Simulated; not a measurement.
Born–Oppenheimer molecular dynamics of Cl₂H₃NSi (7 atoms, charge 0, multiplicity 1). It starts from a relaxed structure.

Level of theory: RKS BHLYP/6-31G* in the program.

```yaml
ensemble: NVT, Langevin thermostat
time_step: 1 fs
steps_asked: 150
set_temperature: 300 K
friction: 0.001 /fs
temperature_schedule: 37 steps to 300 K, then 113 steps to 600 K
seed: 889231
```

First frame:

```xyz
7
Properties=species:S:1:pos:R:3
Si -0.019 -0.062 -0.018
H 0.029 -0.022 1.442
Cl 1.870 0.018 -0.806
Cl -0.999 1.655 -0.614
N -0.732 -1.505 -0.540
H -1.570 -1.847 -0.105
H -0.643 -1.821 -1.489
```

Q: What does the run give?

A: The run went to its last step.

```
steps done                                               : 150
time covered                                             : 150 fs
mean temperature over the second half                    : 149 K
spread of the potential energy over the second half      : 4.5 meV per atom
mean potential energy of the second half above the start : 16.8 meV per atom
```

The schedule's set-point averaged 500 K over the second half and the system 149 K, so it lags behind the ramp. A run of 0.15 ps of so small a system gives no equilibrium averages.

Q: What happens to the structure?

A: The same pairs are bonded in the first frame and the last. Pairs count as bonded within 1.25 times the sum of covalent radii (0.12 Å more for H–H). Another seed would give other details.

Q: How do temperature and energy run in time?

A: 
```tsv
time (fs)	T (K)	potential energy less start (eV)
0	257	0.000
12	138	0.107
24	79	0.162
36	133	0.116
48	181	0.095
60	206	0.061
72	172	0.091
84	102	0.157
96	140	0.140
108	217	0.064
120	156	0.087
132	94	0.164
144	180	0.098
```

The run took 3.9 min on 2 threads of Arm Neoverse V2, on a shared host, peak memory 0.16 GiB.
